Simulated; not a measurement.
Ionisation ladder of radium, from Ra XLV to Ra LXVI. Each ion is in the ground configuration listed by NIST, and IE = E(next ion) - E(this ion). Method: scalar-relativistic Kohn-Sham, PBE, spin-unpolarised, spherical densities, point nucleus; computed with a radial shooting solver on a logarithmic mesh with Libxc functionals.

[
 {"species": "Ra XLV", "configuration": "[Kr] 4d8", "E (hartree)": "-23725.1690", "IE, Delta-SCF (eV)": "2362.5", "-e(HOMO) (eV)": "2330.2", "HOMO": "4d", "<r> HOMO (bohr)": "0.336", "IE, NIST (eV)": "2338", "kind": "theory", "error (eV)": "+24.5"},
 {"species": "Ra XLVI", "configuration": "[Kr] 4d7", "E (hartree)": "-23638.3481", "IE, Delta-SCF (eV)": "2430.8", "-e(HOMO) (eV)": "2398.2", "HOMO": "4d", "<r> HOMO (bohr)": "0.334", "IE, NIST (eV)": "2409", "kind": "theory", "error (eV)": "+21.8"},
 {"species": "Ra XLVII", "configuration": "[Kr] 4d6", "E (hartree)": "-23549.0170", "IE, Delta-SCF (eV)": "2499.7", "-e(HOMO) (eV)": "2466.8", "HOMO": "4d", "<r> HOMO (bohr)": "0.332", "IE, NIST (eV)": "2477", "kind": "theory", "error (eV)": "+22.7"},
 {"species": "Ra XLVIII", "configuration": "[Kr] 4d5", "E (hartree)": "-23457.1548", "IE, Delta-SCF (eV)": "2569.1", "-e(HOMO) (eV)": "2536.0", "HOMO": "4d", "<r> HOMO (bohr)": "0.330", "IE, NIST (eV)": "2544", "kind": "theory", "error (eV)": "+25.1"},
 {"species": "Ra XLIX", "configuration": "[Kr] 4d4", "E (hartree)": "-23362.7410", "IE, Delta-SCF (eV)": "2639.1", "-e(HOMO) (eV)": "2605.7", "HOMO": "4d", "<r> HOMO (bohr)": "0.328", "IE, NIST (eV)": "2662", "kind": "theory", "error (eV)": "-22.9"},
 {"species": "Ra L", "configuration": "[Kr] 4d3", "E (hartree)": "-23265.7555", "IE, Delta-SCF (eV)": "2709.6", "-e(HOMO) (eV)": "2675.9", "HOMO": "4d", "<r> HOMO (bohr)": "0.326", "IE, NIST (eV)": "2731", "kind": "theory", "error (eV)": "-21.4"},
 {"species": "Ra LI", "configuration": "[Kr] 4d2", "E (hartree)": "-23166.1785", "IE, Delta-SCF (eV)": "2780.7", "-e(HOMO) (eV)": "2746.7", "HOMO": "4d", "<r> HOMO (bohr)": "0.324", "IE, NIST (eV)": "2806", "kind": "theory", "error (eV)": "-25.3"},
 {"species": "Ra LII", "configuration": "[Kr] 4d1", "E (hartree)": "-23063.9909", "IE, Delta-SCF (eV)": "2852.2", "-e(HOMO) (eV)": "2818.0", "HOMO": "4d", "<r> HOMO (bohr)": "0.322", "IE, NIST (eV)": "2876", "kind": "theory", "error (eV)": "-23.8"},
 {"species": "Ra LIII", "configuration": "[Kr]", "E (hartree)": "-22959.1743", "IE, Delta-SCF (eV)": "3225.8", "-e(HOMO) (eV)": "3192.6", "HOMO": "4p", "<r> HOMO (bohr)": "0.324", "IE, NIST (eV)": "3155", "kind": "theory", "error (eV)": "+70.8"},
 {"species": "Ra LIV", "configuration": "[Ar] 3d10 4s2 4p5", "E (hartree)": "-22840.6267", "IE, Delta-SCF (eV)": "3297.2", "-e(HOMO) (eV)": "3263.8", "HOMO": "4p", "<r> HOMO (bohr)": "0.323", "IE, NIST (eV)": "3224", "kind": "theory", "error (eV)": "+73.2"},
 {"species": "Ra LV", "configuration": "[Ar] 3d10 4s2 4p4", "E (hartree)": "-22719.4557", "IE, Delta-SCF (eV)": "3368.8", "-e(HOMO) (eV)": "3335.3", "HOMO": "4p", "<r> HOMO (bohr)": "0.321", "IE, NIST (eV)": "3298", "kind": "theory", "error (eV)": "+70.8"},
 {"species": "Ra LVI", "configuration": "[Ar] 3d10 4s2 4p3", "E (hartree)": "-22595.6532", "IE, Delta-SCF (eV)": "3440.6", "-e(HOMO) (eV)": "3407.0", "HOMO": "4p", "<r> HOMO (bohr)": "0.320", "IE, NIST (eV)": "3368", "kind": "theory", "error (eV)": "+72.6"},
 {"species": "Ra LVII", "configuration": "[Ar] 3d10 4s2 4p2", "E (hartree)": "-22469.2129", "IE, Delta-SCF (eV)": "3512.5", "-e(HOMO) (eV)": "3478.8", "HOMO": "4p", "<r> HOMO (bohr)": "0.318", "IE, NIST (eV)": "3682", "kind": "theory", "error (eV)": "-169.5"},
 {"species": "Ra LVIII", "configuration": "[Ar] 3d10 4s2 4p1", "E (hartree)": "-22340.1312", "IE, Delta-SCF (eV)": "3584.5", "-e(HOMO) (eV)": "3550.7", "HOMO": "4p", "<r> HOMO (bohr)": "0.317", "IE, NIST (eV)": "3762", "kind": "theory", "error (eV)": "-177.5"},
 {"species": "Ra LIX", "configuration": "[Ar] 3d10 4s2", "E (hartree)": "-22208.4048", "IE, Delta-SCF (eV)": "3983.4", "-e(HOMO) (eV)": "3947.9", "HOMO": "4s", "<r> HOMO (bohr)": "0.305", "IE, NIST (eV)": "3959", "kind": "theory", "error (eV)": "+24.4"},
 {"species": "Ra LX", "configuration": "[Ar] 3d10 4s1", "E (hartree)": "-22062.0178", "IE, Delta-SCF (eV)": "4058.9", "-e(HOMO) (eV)": "4023.0", "HOMO": "4s", "<r> HOMO (bohr)": "0.304", "IE, NIST (eV)": "4040", "kind": "semi-emp.", "error (eV)": "+18.9"},
 {"species": "Ra LXI", "configuration": "[Ar] 3d10", "E (hartree)": "-21912.8552", "IE, Delta-SCF (eV)": "6632.0", "-e(HOMO) (eV)": "6554.9", "HOMO": "3d", "<r> HOMO (bohr)": "0.141", "IE, NIST (eV)": "6565", "kind": "theory", "error (eV)": "+67.0"},
 {"species": "Ra LXII", "configuration": "[Ar] 3d9", "E (hartree)": "-21669.1320", "IE, Delta-SCF (eV)": "6795.6", "-e(HOMO) (eV)": "6717.7", "HOMO": "3d", "<r> HOMO (bohr)": "0.140", "IE, NIST (eV)": "6718", "kind": "theory", "error (eV)": "+77.6"},
 {"species": "Ra LXIII", "configuration": "[Ar] 3d8", "E (hartree)": "-21419.3999", "IE, Delta-SCF (eV)": "6960.5", "-e(HOMO) (eV)": "6881.9", "HOMO": "3d", "<r> HOMO (bohr)": "0.140", "IE, NIST (eV)": "6881", "kind": "theory", "error (eV)": "+79.5"},
 {"species": "Ra LXIV", "configuration": "[Ar] 3d7", "E (hartree)": "-21163.6049", "IE, Delta-SCF (eV)": "7127.0", "-e(HOMO) (eV)": "7047.6", "HOMO": "3d", "<r> HOMO (bohr)": "0.139", "IE, NIST (eV)": "7056", "kind": "theory", "error (eV)": "+71.0"},
 {"species": "Ra LXV", "configuration": "[Ar] 3d6", "E (hartree)": "-20901.6939", "IE, Delta-SCF (eV)": "7294.8", "-e(HOMO) (eV)": "7214.8", "HOMO": "3d", "<r> HOMO (bohr)": "0.138", "IE, NIST (eV)": "7222", "kind": "theory", "error (eV)": "+72.8"},
 {"species": "Ra LXVI", "configuration": "[Ar] 3d5", "E (hartree)": "-20633.6146", "IE, Delta-SCF (eV)": "7464.1", "-e(HOMO) (eV)": "7383.3", "HOMO": "3d", "<r> HOMO (bohr)": "0.137", "IE, NIST (eV)": "7380", "kind": "theory", "error (eV)": "+84.1"}
]

Reference values: NIST Atomic Spectra Database (exp. = measured, semi-emp. = semi-empirical, theory = theoretical value adopted there). The ionisation energy per charge of the ion left behind rises most, in proportion, at Ra LXI ([Ar] 3d10), from 67.649 to 108.72 eV. Spin polarisation and multiplet splitting are left out, so open shells lie too high by an amount that depends on their filling. Spin-orbit splitting is averaged out at the scalar-relativistic level.

Beside tabulated values, note that spin-unpolarised runs miss the spin-polarisation part of the exchange energy of open shells, and scalar-relativistic runs lack spin-orbit coupling.

Time and hardware: 23 timed runs behind this took 0.08 to 0.13 s of wall time each (median 0.11 s), on one thread (processor not recorded).
